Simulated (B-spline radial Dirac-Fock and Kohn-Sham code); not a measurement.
**Elastic scattering of 13 keV electrons by the At atom**

Model: relativistic (Dirac) partial waves in the static field of the Dirac-Fock atom with Furness-McCarthy exchange, without polarisation or absorption potentials. Program: an atomic code on a B-spline grid.

| θ (°) | dσ/dΩ (Å²/sr) | Sherman function |
| --- | --- | --- |
| 5 | 5.74 | 0.000 |
| 10 | 0.767 | 0.001 |
| 15 | 0.232 | 0.004 |
| 20 | 0.0982 | 0.003 |
| 25 | 0.0528 | -0.003 |
| 30 | 0.0321 | -0.015 |
| 35 | 0.0210 | -0.025 |
| 40 | 0.0144 | -0.029 |
| 45 | 0.0104 | -0.021 |
| 50 | 0.00774 | 0.001 |
| 55 | 0.00590 | 0.035 |
| 60 | 0.00459 | 0.076 |
| 65 | 0.00363 | 0.118 |
| 70 | 0.00291 | 0.153 |
| 75 | 0.00237 | 0.172 |
| 80 | 0.00197 | 0.168 |
| 85 | 0.00168 | 0.135 |
| 90 | 0.00148 | 0.073 |
| 95 | 0.00134 | -0.012 |
| 100 | 0.00127 | -0.105 |
| 105 | 0.00125 | -0.192 |
| 110 | 0.00127 | -0.259 |
| 115 | 0.00133 | -0.301 |
| 120 | 0.00141 | -0.319 |
| 125 | 0.00151 | -0.318 |
| 130 | 0.00163 | -0.302 |
| 135 | 0.00175 | -0.278 |
| 140 | 0.00188 | -0.249 |
| 145 | 0.00200 | -0.217 |
| 150 | 0.00211 | -0.185 |
| 155 | 0.00221 | -0.152 |
| 160 | 0.00230 | -0.121 |
| 165 | 0.00237 | -0.090 |
| 170 | 0.00242 | -0.059 |
| 175 | 0.00245 | -0.030 |

The total elastic cross section is 0.867 Å², the first transport cross section 0.0344 Å² and the second, weighted with (3/2) sin²θ, 0.0558 Å². The mean deflection is ⟨1 − cos θ⟩ = 0.0397, and 1.2 % of the collisions scatter beyond 90°.

On this grid of angles the cross section has a minimum near 105°.

Values without a named source are computed, but for edge energies of neutral atoms, which are taken from tables.
